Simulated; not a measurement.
The numbers below are computed, except where a source is named.
Species: Mg. Configuration: [Ne] 3s2. Code: a radial shooting solver on a logarithmic mesh with Libxc functionals. Model: Dirac Kohn-Sham, PBE, spin-unpolarised, spherical densities, point nucleus.

Normalised radial functions P(r) = r R(r) (large component), r in bohr:

r          2p1/2   2p3/2    3s1/2
0.004194  0.0010  0.0009   0.0181
0.004767  0.0013  0.0012   0.0205
0.005375  0.0016  0.0015   0.0229
0.006109  0.0021  0.0019   0.0258
0.006888  0.0026  0.0024   0.0288
0.007828  0.0033  0.0031   0.0323
0.008826  0.0042  0.0039   0.0359
0.01003   0.0053  0.0050   0.0402
0.0114    0.0068  0.0065   0.0449
0.01285   0.0085  0.0081   0.0497
0.01461   0.0109  0.0104   0.0553
0.01647   0.0136  0.0131   0.0609
0.01872   0.0173  0.0167   0.0672
0.02111   0.0216  0.0209   0.0735
0.02399   0.0273  0.0265   0.0804
0.02727   0.0345  0.0336   0.0876
0.03074   0.0428  0.0419   0.0943
0.03494   0.0539  0.0528   0.1014
0.0394    0.0666  0.0654   0.1076
0.04478   0.0833  0.0819   0.1136
0.05049   0.1023  0.1007   0.1183
0.05738   0.1268  0.1250   0.1217
0.06522   0.1565  0.1545   0.1231
0.07353   0.1897  0.1874   0.1221
0.08357   0.2315  0.2289   0.1178
0.09423   0.2772  0.2744   0.1102
0.1071    0.3336  0.3305   0.0978
0.1207    0.3937  0.3904   0.0816
0.1372    0.4656  0.4621   0.0592
0.156     0.5450  0.5413   0.0313
0.1759    0.6252  0.6214   0.0004
0.1999    0.7150  0.7111  -0.0368
0.2254    0.8009  0.7970  -0.0747
0.2561    0.8910  0.8872  -0.1163
0.2888    0.9704  0.9667  -0.1543
0.3282    1.0448  1.0415  -0.1909
0.3731    1.1033  1.1005  -0.2200
0.4206    1.1391  1.1367  -0.2373
0.478     1.1526  1.1510  -0.2417
0.539     1.1399  1.1390  -0.2305
0.6126    1.0984  1.0982  -0.2005
0.6907    1.0344  1.0348  -0.1550
0.785     0.9426  0.9438  -0.0888
0.8922    0.8320  0.8337  -0.0071
1.006     0.7173  0.7193   0.0803
1.143     0.5906  0.5928   0.1801
1.289     0.4743  0.4765   0.2746
1.465     0.3594  0.3615   0.3705
1.652     0.2650  0.2668   0.4504
1.878     0.1817  0.1832   0.5202
2.134     0.1176  0.1188   0.5703
2.406     0.0738  0.0746   0.5949
2.735     0.0417  0.0423   0.5939
3.083     0.0226  0.0230   0.5670
3.504     0.0107  0.0109   0.5134
3.951     0.0048  0.0049   0.4453
4.49      0.0018  0.0019   0.3625
5.104     0.0006  0.0006   0.2786
5.754     0.0002  0.0002   0.2061
6.54      0.0000  0.0000   0.1401
7.374     0.0000  0.0000   0.0911
8.381     0.0000  0.0000   0.0530
9.449     0.0000  0.0000   0.0293
10.74     0.0000  0.0000   0.0140

2p1/2: eigenvalue -46.801 eV, 0 radial nodes, <r> = 0.688 bohr, 90 % of the charge inside 1.18 bohr. 2p3/2: eigenvalue -46.512 eV, 0 radial nodes, <r> = 0.690 bohr, 90 % of the charge inside 1.18 bohr. 3s1/2: eigenvalue -4.705 eV, 2 radial nodes at r = 0.176, 0.901 bohr, <r> = 3.15 bohr, 90 % of the charge inside 4.87 bohr.

Time and hardware: the calculation behind this took 0.09 s on one thread (processor not recorded).
